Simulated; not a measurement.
Sb2+, configuration [Kr] 4d10 5s2 5p1 (the NIST ground configuration). All-electron calculation, scalar-relativistic Kohn-Sham, LDA (Slater exchange, VWN5 correlation), spin-unpolarised, spherical densities, point nucleus. Program: a radial shooting solver on a logarithmic mesh with Libxc functionals.

Unscreened Slater integrals over Kohn-Sham orbitals (eV).

| integral | value |
|---|---|
| F0(5p,5p) | 9.8845 |
| F2(5p,5p) | 5.3507 |
| F0(5p,5s) | 10.677 |
| G1(5p,5s) | 7.0494 |
| F0(5p,4d) | 12.344 |
| F2(5p,4d) | 3.4294 |
| G1(5p,4d) | 1.1698 |
| G3(5p,4d) | 1.0498 |
| F0(5p,4p) | 12.577 |
| F2(5p,4p) | 2.8275 |
| G0(5p,4p) | 0.55214 |
| G2(5p,4p) | 0.70307 |
| F0(5s,5s) | 11.772 |
| F0(5s,4d) | 14.355 |
| G2(5s,4d) | 1.9480 |
| F0(5s,4p) | 14.707 |
| G1(5s,4p) | 1.0112 |
| F0(4d,4d) | 23.987 |
| F2(4d,4d) | 12.046 |
| F4(4d,4d) | 7.9431 |
| F0(4d,4p) | 26.047 |
| F2(4d,4p) | 13.096 |
| G1(4d,4p) | 16.640 |
| G3(4d,4p) | 10.249 |
| F0(4p,4p) | 28.720 |
| F2(4p,4p) | 15.039 |

Derived for the open shells (J is the average intra-shell exchange parameter used in DFT+U). 5p: J = F2/5 = 1.070 eV.

The calculation behind this took 0.13 s of wall time on one thread (processor not recorded).
